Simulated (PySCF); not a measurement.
TDDFT excited states: C5H10OSi

Compound: C5H10OSi.
Structure used (GFN2-xTB), in Å, numbered top down from 1:
```xyz
17
C5H10OSi angstrom
C      3.2485   -0.7119    0.1643
C      2.0127   -0.2812    0.3628
O      1.1962    0.0540   -0.6658
C     -0.1673    0.1442   -0.4678
Si    -0.8884    1.3431   -1.7447
C     -0.8156   -0.5464    0.4671
C     -2.2841   -0.4607    0.7067
H      3.9031   -0.9099    0.9913
H      3.6316   -0.8641   -0.8283
H      1.6082   -0.1262    1.3586
H      0.1821    1.6728   -2.6796
H     -1.3576    2.5508   -1.0556
H     -2.0166    0.7223   -2.4443
H     -0.2843   -1.2362    1.1142
H     -2.7502    0.2535    0.0336
H     -2.7458   -1.4380    0.5625
H     -2.4796   -0.1541    1.7348
```

The calculation used TDDFT PBE0/def2-SVPD, vertical, gas phase, core orbitals frozen in the response in PySCF.

Predict the UV-vis stick spectrum at this level.

```csv
state,E (eV),λ (nm),f,|μ| (D),"main configurations (H = HOMO, L = LUMO)"
S1,5.41,229.1,0.231,3.35,H→L (96%)
S2,6.00,206.5,0.017,0.86,H→L+1 (89%)
S3,6.16,201.2,0.019,0.90,"H→L+2 (66%), H→L+4 (10%), H→L+3 (9%)"
S4,6.27,197.9,0.033,1.18,"H→L+3 (50%), H→L+4 (22%), H→L+2 (13%)"
S5,6.38,194.3,0.017,0.83,"H→L+4 (57%), H→L+3 (28%), H→L+5 (11%)"
S6,6.66,186.1,0.025,0.99,H→L+5 (81%)
S7,6.84,181.3,0.183,2.66,"H-1→L (64%), H→L+2 (12%)"
S8,6.94,178.6,0.018,0.83,H→L+6 (91%)
```

Triplets, Tamm–Dancoff:

| state | E (eV) | λ (nm) | main configurations (H = HOMO, L = LUMO) |
| --- | --- | --- | --- |
| T1 | 3.77 | 328.9 | H→L (83%) |
| T2 | 4.26 | 290.8 | H→L+2 (38%), H-1→L (27%), H→L+1 (19%) |
| T3 | 5.85 | 212.1 | H-1→L (53%), H→L+1 (25%) |

The lowest singlet comes at 229 nm (522 kJ/mol) in the ultraviolet; it is strong; its leading configuration is HOMO→LUMO (96%). The lowest level is also the most intense of those listed (f = 0.231). Löwdin shares by element: HOMO carbon 50% or more, oxygen 23% (atoms not listed hold the other 27%); LUMO carbon 54% or more, silicon 12% (atoms not listed hold the other 34%). The listed states span 1.53 eV, and the widest gap between neighbours is 0.59 eV (S1 to S2). Of the 8 states listed, 8 reach f = 0.01 and none stays under 0.0005. The oscillator strengths of these states sum to 0.542; summed over the whole spectrum of an exact calculation they would give the number of electrons, 62 (Thomas–Reiche–Kuhn). No computed singlet lies in the visible range (380 to 750 nm); the lowest, at 229 nm, stands 2.15 eV above its violet end (3.26 eV). Singlets were solved by full linear response, triplets in the Tamm–Dancoff approximation.

One conformer stands for the species.

Run time: the TDDFT PBE0/def2-SVPD run behind this (17 atoms in its input) needed 41 s (wall time) on one thread of Arm Neoverse V1, with a peak memory of 1 GiB. The host was shared with other jobs.
